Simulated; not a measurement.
Reactions of Ge2H12Si3 (`[GeH3][SiH2][SiH2][SiH2][GeH3]`).

Computed with an electronic-structure code on PBE0-D4/def2-TZVP structures; ΔE is electronic, products minus reactants. CCSD(T)/CBS is the MP2 limit (def2-TZVPP, def2-QZVPP) plus CCSD(T) − MP2 in def2-TZVPP, frozen cores. This one scheme is used for every species, atoms too. DFT in def2-TZVPP. B3LYP here is the variant with VWN-RPA as its local correlation; programs differ in this. No spin–orbit coupling; open shells (•) take unrestricted orbitals. Spin–orbit coupling would lower the free atoms: a little for Si; clearly for Ge. For Ge outer-core shells are correlated without core-valence functions, so the limit isn't a true one: a few kJ/mol of doubt a bond, and 10 to 20 or more in all where bonds break to atoms. Scalar relativity is left out up to krypton. One conformer a species, not always the lowest.

| reaction | PBE0-D4 (kJ/mol) | B3LYP-D4 (kJ/mol) | MP2/CBS(def2) (kJ/mol) |
| --- | --- | --- | --- |
| `[GeH3][SiH2][SiH2][SiH2][GeH3]` → 2 Ge• + 12 H• + 3 Si• | 4652 | 4692 | 4642 |
| `[GeH3][SiH2][SiH2][SiH2][GeH3]` + `NO` → `N[SiH2][GeH3]` + `O[SiH2][SiH2][GeH3]` | -306 | -324 | -355 |
| `[GeH3][SiH2][SiH2][SiH2][GeH3]` + `CO[SiH3]` → `[SiH3][SiH2][SiH2][GeH3]` + `CO[SiH2][GeH3]` | 14 | 13 | 18 |
| `[GeH3][SiH2][SiH2][SiH2][GeH3]` + `CO[SiH2][SiH3]` → `CO[SiH2][GeH3]` + `[SiH3][SiH2][SiH2][SiH2][GeH3]` | -1 | 0 | 1 |
| `[GeH3][SiH2][SiH2][SiH2][GeH3]` + `[AlH2][NH][SiH3]` → `[AlH2][NH][SiH2][GeH3]` + `[SiH3][SiH2][SiH2][GeH3]` | 12 | 11 | 15 |
| `[GeH3][SiH2][SiH2][SiH2][GeH3]` + H₂S → `S[SiH2][GeH3]` + `[SiH3][SiH2][GeH3]` | -30 | -35 | -41 |
| `[GeH3][SiH2][SiH2][SiH2][GeH3]` + Cl₂ → `Cl[SiH2][GeH3]` + `Cl[SiH2][SiH2][GeH3]` | -321 | -325 | -356 |
| `[GeH3][SiH2][SiH2][SiH2][GeH3]` → `[SiH3][SiH2][GeH2][SiH2][GeH3]` | -10 | -14 | -17 |
| `[GeH3][SiH2][SiH2][SiH2][GeH3]` + H₂S → `S[SiH2][SiH2][GeH3]` + `[SiH3][GeH3]` | -32 | -37 | -44 |
| `[GeH3][SiH2][SiH2][SiH2][GeH3]` + `C#C[SiH3]` → `C#[C][GeH3]` + `[SiH3][SiH2][SiH2][SiH2][GeH3]` | 33 | 37 | 38 |

Q: Give the CCSD(T)/CBS values in the same order. (An estimate is asked.)

A: Computed: 4732, -334, 15, 0, 13, -36, -335, -15, -38, 35 kJ/mol.

Largest T1 diagnostic: 0.013, for `[SiH3][SiH2][SiH2][SiH2][GeH3]`.

Wall times of runs on species here (2 to 17 atoms): PBE0-D4/def2-TZVPP single point (22 runs), 0.25 to 8.5 s each on 2 to 8 threads, plus one NVIDIA H100 GPU for 3 of the runs; CCSD(T)/def2-QZVPP single point (3 runs), 5.5 to 8 s each on 2 threads, plus one NVIDIA H100 GPU for one of the runs; PBE0-D4/def2-TZVP relaxation (22 runs), 0.6 to 76 s each on 2 to 8 threads, plus one NVIDIA H100 GPU for 3 of the runs; PBE0-D4/def2-TZVP vibrational analysis (16 runs), 2.9 s to 4.4 min each on 2 to 8 threads. They ran on various AMD EPYC, Arm Neoverse and Intel Xeon processors (where recorded). Some hosts and some GPUs were shared, so the times are rough. The program was a development build.
